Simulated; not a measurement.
The gradient vanishes at this geometry of C2H7FSi.

```xyz
11

Si     1.4543    -0.3004     0.2154
C     -1.4093    -0.0328     0.1816
F     -0.0586     1.7658    -0.5823
C     -0.1511     0.3568    -0.5635
H      1.4224    -1.7805     0.1911
H      2.6217     0.1834    -0.5488
H      1.5308     0.1702     1.6143
H     -1.3641     0.2935     1.2216
H     -1.5344    -1.1177     0.1651
H     -2.2852     0.4208    -0.2849
H     -0.2263     0.0409    -1.6095
```
Charge 0, spin multiplicity 1.

Problem. Minimum or saddle, according to frozen-core MP2/def2-TZVP, restricted?

Solution. Minimum. Vibrational wavenumbers (cm⁻¹): 142, 207, 237, 282, 398, 582 (the lowest ones). Another start of this set ends 72.2 kcal/mol lower at this level (C[SiH](C)F; Cs).
